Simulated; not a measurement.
Task: Species: the bohrium ion Bh16+. Configuration: [Rn] 5f2 6d1 7s2 (not the ground configuration). Method: scalar-relativistic Kohn-Sham, LDA (Slater exchange, Perdew-Wang correlation), spin-polarised, spherical densities, finite nucleus; open shells are filled with parallel spins first (spin-orbit coupling, left out, can overturn this in heavy ions); Fermi nuclear charge, rms radius 5.97 fm (estimated from 0.836 A^(1/3) + 0.57 fm); computed with a radial shooting solver on a logarithmic mesh with Libxc functionals. Some entries of the table are withheld. Estimate them.

orbital,occ.,eigenvalue (Ry),<r^2> (bohr^2),<r> (bohr)
1s up,1,-12505.21,0.0001651,0.01070
1s down,1,-12505.20,0.0001651,0.01070
2s up,1,-2513.662,0.002416,0.04486
2s down,1,-2513.651,0.002416,0.04486
2p up,3,-1955.987,0.002399,0.04413
2p down,3,-1955.977,0.002399,0.04413
3s up,1,-687.0483,0.01561,0.1166
3s down,1,-686.9992,0.01561,0.1166
3p up,3,-537.1273,0.01808,0.1247
3p down,3,-537.0746,0.01808,0.1247
3d up,5,-436.7891,0.01533,0.1146
3d down,5,-436.7427,0.01533,0.1146
4s up,1,-211.9422,0.06984,0.2487
4s down,1,-211.9029,0.06984,0.2487
4p up,3,-163.1791,0.08605,0.2753
4p down,3,-163.1415,0.08603,0.2753
4d up,5,-124.9354,0.09254,0.2839
4d down,5,-124.8933,0.09250,0.2838
4f up,7,-88.22281,0.08435,0.2704
4f down,7,-88.16855,0.08431,0.2703
5s up,1,-73.28271,0.2673,0.4893
5s down,1,-73.13947,0.2670,0.4890
5p up,3,-56.71885,0.3434,0.5538
5p down,3,-56.55472,0.3431,0.5536
5d up,5,-42.46615,0.4234,0.6129
5d down,5,-42.29454,0.4233,0.6128
6s up,1,-30.77241,0.9243,0.9132
6s down,1,-30.62246,0.9256,0.9138
5f up,2,-28.85289,(1),(2)
5f down,0,-28.68029,(3),(4)
6p up,3,(5),1.211,1.045
6p down,3,(6),1.214,1.046
6d up,1,-19.61199,1.593,1.196
6d down,0,-19.49265,1.601,1.199
7s up,1,-16.49272,2.688,1.560
7s down,1,-16.41812,2.705,1.565

Result: 
(1) 5f up <r^2> (bohr^2): 0.5403
(2) 5f up <r> (bohr): 0.6883
(3) 5f down <r^2> (bohr^2): 0.5406
(4) 5f down <r> (bohr): 0.6884
(5) 6p up eigenvalue (Ry): -24.94793
(6) 6p down eigenvalue (Ry): -24.81140

Cost: the run behind this took 0.33 s (wall time) on one thread (processor not recorded).
